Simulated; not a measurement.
Geometry (Å), basis def2-TZVP:
```xyz
3

Li     0.02334     0.03972    -1.45595
H      0.01985    -0.03023     0.24317
H      0.01136     0.02844     1.25304
```

Output of a run of the program:

```
Functional definition: B3LYP
integrals: 0.00 GiB planned
217 factors; their error is unknown
mean field: 0.06 GiB planned
mean field evaluation 1: about -233.5755 eV, gradient 9.3e0 eV
mean field evaluation 2: about -234.2482 eV, gradient 7.8e0 eV
mean field evaluation 4: about -235.0353 eV, gradient 5.5e-1 eV
mean field evaluation 8: about -235.0377 eV, gradient 3.0e-2 eV
mean field -235.03767966 eV, -8.6374754134 hartree, gradient 7.1e-5 eV, S^2 0.752518; 0 other end points of the search recorded, 0 dependent functions left out
the calculation of the forces begins
reference -235.03789493 eV, -8.6374833242 hartree; 3, 2 occupied and 23, 24 virtual orbitals, 217 factors
relax step   1: F+E_penalty+E_count = -235.07114578 eV  Δ(F+E_penalty+E_count) = +0.000e0 eV  max|allowed force component| = 3.848e0 eV/Å  Δτ_max = 0.0000 Å  (25 SCF iters, accepted)
these checks for a lower state are left out or cut short: starts, cluster_reference, orbital_swaps, neighbouring_geometries, increment
integrals: 0.00 GiB planned
217 factors; their error is unknown
mean field: 0.06 GiB planned
mean field evaluation 16: about -234.4788 eV, gradient 1.1e1 eV
mean field -235.31565859 eV, -8.6476909503 hartree, gradient 2.1e-5 eV, S^2 0.750073; 0 other end points of the search recorded, 0 dependent functions left out
the calculation of the forces begins
reference -235.31587707 eV, -8.6476989795 hartree; 3, 2 occupied and 23, 24 virtual orbitals, 217 factors
relax step   2: F+E_penalty+E_count = -235.34385765 eV  Δ(F+E_penalty+E_count) = -2.727e-1 eV  max|allowed force component| = 7.199e0 eV/Å  Δτ_max = 0.1990 Å  (27 SCF iters, accepted)
these checks for a lower state are left out or cut short: starts, cluster_reference, orbital_swaps, neighbouring_geometries, increment
integrals: 0.00 GiB planned
217 factors; their error is unknown
mean field: 0.06 GiB planned
mean field evaluation 32: about -235.8241 eV, gradient 2.0e-5 eV
mean field -235.82414978 eV, -8.6663776569 hartree, gradient 2.0e-5 eV, S^2 0.750181; 0 other end points of the search recorded, 0 dependent functions left out
the calculation of the forces begins
reference -235.82436283 eV, -8.6663854867 hartree; 3, 2 occupied and 23, 24 virtual orbitals, 217 factors
relax step   3: F+E_penalty+E_count = -235.87445441 eV  Δ(F+E_penalty+E_count) = -5.306e-1 eV  max|allowed force component| = 6.806e-1 eV/Å  Δτ_max = 0.1950 Å  (23 SCF iters, accepted)
these checks for a lower state are left out or cut short: starts, cluster_reference, orbital_swaps, neighbouring_geometries, increment
integrals: 0.00 GiB planned
217 factors; their error is unknown
mean field: 0.06 GiB planned
mean field -235.89567966 eV, -8.6690063316 hartree, gradient 1.9e-5 eV, S^2 0.750127; 0 other end points of the search recorded, 0 dependent functions left out
the calculation of the forces begins
reference -235.89589386 eV, -8.6690142035 hartree; 3, 2 occupied and 23, 24 virtual orbitals, 217 factors
relax step   4: F+E_penalty+E_count = -235.94787279 eV  Δ(F+E_penalty+E_count) = -7.342e-2 eV  max|allowed force component| = 4.134e-1 eV/Å  Δτ_max = 0.1949 Å  (24 SCF iters, accepted)
these checks for a lower state are left out or cut short: starts, cluster_reference, orbital_swaps, neighbouring_geometries, increment
integrals: 0.00 GiB planned
217 factors; their error is unknown
mean field: 0.06 GiB planned
mean field -235.92920342 eV, -8.6702383071 hartree, gradient 8.9e-5 eV, S^2 0.750092; 0 other end points of the search recorded, 0 dependent functions left out
the calculation of the forces begins
reference -235.92942279 eV, -8.6702463689 hartree; 3, 2 occupied and 23, 24 virtual orbitals, 217 factors
relax step   5: F+E_penalty+E_count = -235.97694908 eV  Δ(F+E_penalty+E_count) = -2.908e-2 eV  max|allowed force component| = 1.176e-1 eV/Å  Δτ_max = 0.1429 Å  (22 SCF iters, accepted)
these checks for a lower state are left out or cut short: starts, cluster_reference, orbital_swaps, neighbouring_geometries, increment
integrals: 0.00 GiB planned
217 factors; their error is unknown
mean field: 0.06 GiB planned
mean field -235.95664659 eV, -8.6712468251 hartree, gradient 9.0e-5 eV, S^2 0.750062; 0 other end points of the search recorded, 0 dependent functions left out
the calculation of the forces begins
reference -235.95687341 eV, -8.6712551605 hartree; 3, 2 occupied and 23, 24 virtual orbitals, 217 factors
relax step   6: F+E_penalty+E_count = -235.99691893 eV  Δ(F+E_penalty+E_count) = -1.997e-2 eV  max|allowed force component| = 7.312e-2 eV/Å  Δτ_max = 0.1951 Å  (22 SCF iters, accepted)
these checks for a lower state are left out or cut short: starts, cluster_reference, orbital_swaps, neighbouring_geometries, increment
integrals: 0.00 GiB planned
217 factors; their error is unknown
mean field: 0.06 GiB planned
mean field -235.96967880 eV, -8.6717257498 hartree, gradient 9.0e-5 eV, S^2 0.750046; 0 other end points of the search recorded, 0 dependent functions left out
the calculation of the forces begins
reference -235.96990775 eV, -8.6717341636 hartree; 3, 2 occupied and 23, 24 virtual orbitals, 217 factors
relax step   7: F+E_penalty+E_count = -236.00370155 eV  Δ(F+E_penalty+E_count) = -6.783e-3 eV  max|allowed force component| = 3.468e-2 eV/Å  Δτ_max = 0.1540 Å  (21 SCF iters, accepted)
these checks for a lower state are left out or cut short: starts, cluster_reference, orbital_swaps, neighbouring_geometries, increment
integrals: 0.00 GiB planned
217 factors; their error is unknown
mean field: 0.06 GiB planned
mean field evaluation 64: about -235.9754 eV, gradient 7.1e-6 eV
mean field -235.97544322 eV, -8.6719375883 hartree, gradient 7.1e-6 eV, S^2 0.750038; 0 other end points of the search recorded, 0 dependent functions left out
the calculation of the forces begins
reference -235.97567346 eV, -8.6719460497 hartree; 3, 2 occupied and 23, 24 virtual orbitals, 217 factors
relax step   8: F+E_penalty+E_count = -236.00542299 eV  Δ(F+E_penalty+E_count) = -1.721e-3 eV  max|allowed force component| = 5.994e-3 eV/Å  Δτ_max = 0.1015 Å  (23 SCF iters, accepted)
these checks for a lower state are left out or cut short: starts, cluster_reference, orbital_swaps, neighbouring_geometries, increment
integrals: 0.00 GiB planned
217 factors; their error is unknown
mean field: 0.06 GiB planned
mean field -235.97784957 eV, -8.6720260201 hartree, gradient 2.4e-5 eV, S^2 0.750034; 0 other end points of the search recorded, 0 dependent functions left out
the calculation of the forces begins
reference -235.97808084 eV, -8.6720345193 hartree; 3, 2 occupied and 23, 24 virtual orbitals, 217 factors
relax step   9: F+E_penalty+E_count = -236.00572450 eV  Δ(F+E_penalty+E_count) = -3.015e-4 eV  max|allowed force component| = 6.857e-3 eV/Å  Δτ_max = 0.0547 Å  (20 SCF iters, accepted)
these checks for a lower state are left out or cut short: starts, cluster_reference, orbital_swaps, neighbouring_geometries, increment
integrals: 0.00 GiB planned
217 factors; their error is unknown
mean field: 0.06 GiB planned
mean field -235.97858389 eV, -8.6720530058 hartree, gradient 3.8e-5 eV, S^2 0.750033; 0 other end points of the search recorded, 0 dependent functions left out
the calculation of the forces begins
reference -235.97881557 eV, -8.6720615199 hartree; 3, 2 occupied and 23, 24 virtual orbitals, 217 factors
relax step  10: F+E_penalty+E_count = -236.00574821 eV  Δ(F+E_penalty+E_count) = -2.371e-5 eV  max|allowed force component| = 1.178e-2 eV/Å  Δτ_max = 0.0191 Å  (18 SCF iters, accepted)
these checks for a lower state are left out or cut short: starts, cluster_reference, orbital_swaps, neighbouring_geometries, increment
integrals: 0.00 GiB planned
217 factors; their error is unknown
mean field: 0.06 GiB planned
mean field -235.97889519 eV, -8.6720644460 hartree, gradient 4.7e-5 eV, S^2 0.750033; 0 other end points of the search recorded, 0 dependent functions left out
the calculation of the forces begins
reference -235.97912704 eV, -8.6720729663 hartree; 3, 2 occupied and 23, 24 virtual orbitals, 217 factors
relax step  11: F+E_penalty+E_count = -236.00574470 eV  Δ(F+E_penalty+E_count) = +3.503e-6 eV  max|allowed force component| = 1.904e-2 eV/Å  Δτ_max = 0.0081 Å  (18 SCF iters, rejected (line search))
these checks for a lower state are left out or cut short: starts, cluster_reference, orbital_swaps, neighbouring_geometries, increment
integrals: 0.00 GiB planned
217 factors; their error is unknown
mean field: 0.06 GiB planned
mean field -235.97872318 eV, -8.6720581249 hartree, gradient 2.5e-5 eV, S^2 0.750033; 0 other end points of the search recorded, 0 dependent functions left out
the calculation of the forces begins
reference -235.97895494 eV, -8.6720666416 hartree; 3, 2 occupied and 23, 24 virtual orbitals, 217 factors
relax step  12: F+E_penalty+E_count = -236.00575085 eV  Δ(F+E_penalty+E_count) = -2.644e-6 eV  max|allowed force component| = 1.537e-4 eV/Å  Δτ_max = 0.0035 Å  (17 SCF iters, accepted)
integrals: 0.00 GiB planned
217 factors; their error is unknown
mean field: 0.06 GiB planned
mean field evaluation 96: about -235.9787 eV, gradient 2.7e-3 eV
mean field -235.97872318 eV, -8.6720581249 hartree, gradient 2.5e-5 eV, S^2 0.750033; 1 other end points of the search recorded, 0 dependent functions left out
the calculation of the forces begins
reference -235.97895494 eV, -8.6720666416 hartree; 3, 2 occupied and 23, 24 virtual orbitals, 217 factors
Total energy: -236.00598260 eV, -8.6730598901 hartree
Atom 0 at     0.027666     0.050038    -2.520075 Å, force    -0.000002     0.000028    -0.000003 eV/Å
Atom 1 at     0.014738     0.001001     0.907399 Å, force     0.000010    -0.000154    -0.000065 eV/Å
Atom 2 at     0.012147    -0.013113     1.652945 Å, force    -0.000008     0.000126     0.000068 eV/Å
Dipole moment:     0.000001    -0.000222     0.002773 e Å
```

### Question
Write an input that produces this run.

### Answer
This is not unique; one that fits is 
Input:
```yaml
crystal:
  periodic: [false, false, false]
  atoms:
    - {symbol: Li, position_ang: [0.02333822, 0.03971741, -1.45594829]}
    - {symbol: H, position_ang: [0.01984938, -0.03023419, 0.24317386]}
    - {symbol: H, position_ang: [0.01136245, 0.02844341, 1.25304267]}
basis:
  gaussian:
    orbitals: def2-TZVP
hamiltonian:
  xc: b3lyp
  dispersion: d3bj
magnetization: {spin_polarized: true, initial_magnetization: 1}
relax: {f_tol: 0.002, max_steps: 150}
```
